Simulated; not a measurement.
The numbers below are computed, except where a source is named.
Minus the highest occupied eigenvalue as an estimate of the ionisation energy, Po20+ to Po39+. The LB94 potential has the -1/r tail that LDA and GGA lack but no energy functional. Level of theory: non-relativistic Kohn-Sham, LB94 model potential, spin-polarised, spherical densities, point nucleus; open shells are filled with parallel spins first (spin-orbit coupling, left out, can overturn this in heavy ions); relativity is left out, which matters for an element this heavy (a radial shooting solver on a logarithmic mesh with Libxc functionals).

species           configuration     HOMO  -e(HOMO) (eV)  <r> (bohr)  IE, NIST (eV)    kind
Po20+    [Kr] 4d10 4f14 5s2 5p2    5p up         511.55       0.840            560  theory
Po21+    [Kr] 4d10 4f14 5s2 5p1    5p up         539.38       0.831            590  theory
Po22+        [Kr] 4d10 4f14 5s2       5s         611.85       0.798            670  theory
Po23+        [Kr] 4d10 4f14 5s1    5s up         641.60       0.792            700  theory
Po24+            [Kr] 4d10 4f14       4f         795.51       0.403            740  theory
Po25+            [Kr] 4d10 4f13  4f down         847.04       0.397            800  theory
Po26+            [Kr] 4d10 4f12  4f down         899.69       0.392            870  theory
Po27+            [Kr] 4d10 4f11  4f down         953.42       0.387            930  theory
Po28+            [Kr] 4d10 4f10  4f down         1008.2       0.382            990  theory
Po29+             [Kr] 4d10 4f9  4f down         1064.1       0.377           1060  theory
Po30+             [Kr] 4d10 4f8  4f down         1120.9       0.373           1120  theory
Po31+             [Kr] 4d10 4f7    4f up         1189.3       0.367           1180  theory
Po32+             [Kr] 4d10 4f6    4f up         1248.8       0.363           1250  theory
Po33+             [Kr] 4d10 4f5    4f up         1309.3       0.359           1320  theory
Po34+             [Kr] 4d10 4f4    4f up         1370.9       0.355           1380  theory
Po35+             [Kr] 4d10 4f3    4f up         1433.4       0.351           1440  theory
Po36+             [Kr] 4d10 4f2    4f up         1496.9       0.347           1510  theory
Po37+             [Kr] 4d10 4f1    4f up         1561.3       0.343           1570  theory
Po38+                 [Kr] 4d10       4d         1871.0       0.370           1865  theory
Po39+                  [Kr] 4d9  4d down         1931.9       0.367           1923  theory

Reference values: NIST Atomic Spectra Database (exp. = measured, semi-emp. = semi-empirical, theory = theoretical value adopted there). Relativity is left out here, which matters for elements this heavy. Open shells are spherical and high-spin; term and fine-structure splittings are not resolved. For the highly charged ions the gap to NIST does not measure LB94 alone. Relativity, which these runs lack, binds the s electron of Po23+ more strongly by about 7 eV (Dirac minus Schroedinger energy of a one-electron ion with the same level; inner penetration adds to it), while NIST minus -e(HOMO) is 58.403 eV. Steps in the NIST column where removal passes from j = l + 1/2 to j = l - 1/2 have no counterpart in these runs.

Cost: 20 timed runs behind this took 0.12 to 0.17 s of wall time each (median 0.13 s), on one thread (processor not recorded).
